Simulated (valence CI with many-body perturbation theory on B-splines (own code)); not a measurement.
No37+: electric-dipole lines

Computed by relativistic CI+MBPT: five valence electrons over a frozen Dirac-Fock core [Kr] 4d10 4f14, a basis of 11 s, 11 p, 10 d, 8 f, 5 g, 2 h functions for each j, with the one-electron correlation potential Σ1, the two-electron term Σ2, the three-electron term Σ3, Breit, model QED; selected CI, second order for the rest, scaled by the run's own slope (own B-spline code, finite nucleus).

The last digits are not significant, and no measured levels were compared; by estimate large intervals hold to a few tenths of a per cent, small ones and those within an open d or f shell to about a per cent. Among the levels kept, up to 260 cm⁻¹ of a level comes from second order outside the variational space, and about a tenth of that is noise between levels of different J, which matters for small intervals. The list stops below the first excitations out of the core.

Lines 1 to 17 of 17 in falling wavelength, among levels below 2157500 cm⁻¹, chosen from the strongest by gf and those to the six lowest levels. Wavelengths and rates use the calculated energies. Electric multipoles are in the length gauge, E1 and E2 with the static RPA response of the core. Weak lines are less certain than strong ones. Lines between different terms over intervals too small for the method are left out, as are lines whose strength nearly cancels. The highest levels of a list are the least certain.

Levels are named by their leading jj configuration (3d3/2^4 stands for four electrons in 3d with j = 3/2), which in mixed levels can hold well under half, so a name can repeat and another be missing.

```csv
λ vac (Å),Upper,Lower,A (s⁻¹),S (a.u.)
20940,(5s^2 5p1/2^2 5d3/2) J=3/2,(5s^2 5p1/2 5p3/2^2) J=3/2,3.19e-01,5.79e-06
3757,(5s^2 5p1/2 5p3/2^2) J=5/2,(5s^2 5p1/2^2 5d3/2) J=3/2,2.65e+03,4.15e-04
1467,(5s^2 5p1/2 5p3/2^2) J=1/2,(5s^2 5p1/2^2 5d3/2) J=3/2,7.95e+03,2.48e-05
467.8,(5s^2 5p1/2^2 5d5/2) J=5/2,(5s^2 5p1/2 5p3/2^2) J=5/2,1.81e+06,5.49e-04
407.9,(5s^2 5p1/2^2 5d5/2) J=5/2,(5s^2 5p1/2 5p3/2^2) J=3/2,1.47e+06,2.96e-04
145.2,(5s 5p1/2^2 5p3/2^2) J=5/2,(5s^2 5p1/2 5p3/2^2) J=5/2,1.19e+10,1.08e-01
138.9,(5s 5p1/2^2 5p3/2^2) J=5/2,(5s^2 5p1/2 5p3/2^2) J=3/2,1.64e+10,1.30e-01
135.8,(5s 5p1/2^2 5p3/2^2) J=1/2,(5s^2 5p1/2 5p3/2^2) J=1/2,3.68e+10,9.10e-02
134.4,(5s 5p1/2^2 5p3/2^2) J=3/2,(5s^2 5p1/2 5p3/2^2) J=1/2,2.42e+07,1.16e-04
127.3,(5s 5p1/2^2 5p3/2^2) J=3/2,(5s^2 5p1/2 5p3/2^2) J=5/2,4.38e+10,1.78e-01
123.6,(5s 5p1/2^2 5p3/2^2) J=1/2,(5s^2 5p1/2 5p3/2^2) J=3/2,1.50e+08,2.79e-04
122.4,(5s 5p1/2^2 5p3/2^2) J=3/2,(5s^2 5p1/2 5p3/2^2) J=3/2,1.35e+10,4.89e-02
90.89,(5s^2 5p1/2^2 5d3/2) J=3/2,(5s^2 5p1/2^2 5p3/2) J=3/2,3.57e+10,5.29e-02
74.59,(5s^2 5p1/2^2 5d5/2) J=5/2,(5s^2 5p1/2^2 5p3/2) J=3/2,4.32e+11,5.32e-01
55.09,(5s 5p1/2^2 5p3/2^2) J=5/2,(5s^2 5p1/2^2 5p3/2) J=3/2,2.97e+11,1.47e-01
52.50,(5s 5p1/2^2 5p3/2^2) J=1/2,(5s^2 5p1/2^2 5p3/2) J=3/2,6.46e+11,9.23e-02
52.29,(5s 5p1/2^2 5p3/2^2) J=3/2,(5s^2 5p1/2^2 5p3/2) J=3/2,1.33e+12,3.75e-01
```

The calculation behind this took 1.7 min of wall time on one thread of Arm Neoverse V2. The host was shared, so the time is rough.
